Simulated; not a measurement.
Reactions of BFH$_{4}$OSi, SMILES `B[SiH](O)F`.

Computed with an electronic-structure code on PBE0-D4/def2-TZVP structures; ΔE is electronic, products minus reactants. CCSD(T)/CBS adds triple-zeta CCSD(T) − MP2 to the extrapolated MP2 energy (def2 sets, frozen cores). This one scheme is used for every species, atoms too. No spin–orbit coupling; open shells (•) take unrestricted orbitals. Spin–orbit coupling would lower the free atoms: a little for B, F, O, Si. Each species was taken in one conformer, which may not be the lowest.

(1) Order these by ΔE at CCSD(T)/CBS, lowest first. (An estimate is asked.)
A. `B[SiH](O)F` → B• + F• + 4 H• + O• + Si•
B. `B[SiH](O)F` → `BF` + `O[SiH]`
C. `B[SiH](O)F` + `CCCO` → `BOCCC` + `O[SiH2]F`
D. `B[SiH](O)F` + `C=N` → `C=N[SiH](O)F` + BH₃
E. `B[SiH](O)F` + HCl → `B[SiH](F)Cl` + H₂O
F. `B[SiH](O)F` + `CN[SiH2]Cl` → `CN([SiH2]Cl)[SiH](O)F` + BH₃
G. `B[SiH](O)F` + `CB(C)F` → `BCB(C)F` + `O[SiH2]F`
H. `B[SiH](O)F` + `C=O` → `B[SiH](O)C=O` + H–F

Largest T1 diagnostic: 0.016, for `O[SiH]`.

Results:

(1) C (-184.9 kJ/mol), F (-103.2 kJ/mol), D (-82.0 kJ/mol), G (-48.4 kJ/mol), E (-2.5 kJ/mol), H (+153.8 kJ/mol), B (+164.8 kJ/mol), A (+2883.1 kJ/mol).

Wall times of runs on species here: PBE0-D4/def2-TZVP relaxation (19 runs), 0.65 s to 6.6 min each. They ran on 2 to 4 threads of various AMD EPYC, Arm Neoverse and Intel Xeon processors (where recorded), plus one NVIDIA H100 GPU for one of the runs. Some shared hosts and GPUs; development build.
